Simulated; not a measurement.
The gradient vanishes at this geometry of GeH2(OH)2 (point group Cs).

```xyz
7

Ge    -0.2511     0.0000    -0.4136
O     -0.2727     0.0000     1.3648
H     -1.1486     0.0000     1.7554
O      1.4753     0.0000    -0.7847
H      1.9952     0.0000     0.0235
H     -0.8990     1.2801    -0.9726
H     -0.8990    -1.2801    -0.9726
```
Charge 0, spin multiplicity 1.

Q: A frequency calculation with PBE0/def2-TZVP, restricted as run follows. What does it show?

A: First-order saddle, 198i cm⁻¹. Vibrational wavenumbers (cm⁻¹): 198i, 55, 231, 587, 632, 708, 729, 776, 884, 907, 939, 2145 (the lowest ones). The lowest imaginary mode moves mainly H5, H3. Stepping along it and relaxing lowers the energy by 0.73 kcal/mol: the bonds are kept, in a shape that is tetrahedral (that point against this one: another conformation, H–O–Ge–O torsions 60/102° against 0/180°), and the point group is then C1 (minimum). Another start of this set ends 1.30 kcal/mol lower than the final point (tetrahedral; that end against this one: another conformation, H–O–Ge–O torsions 63° against 60/102°; C2).
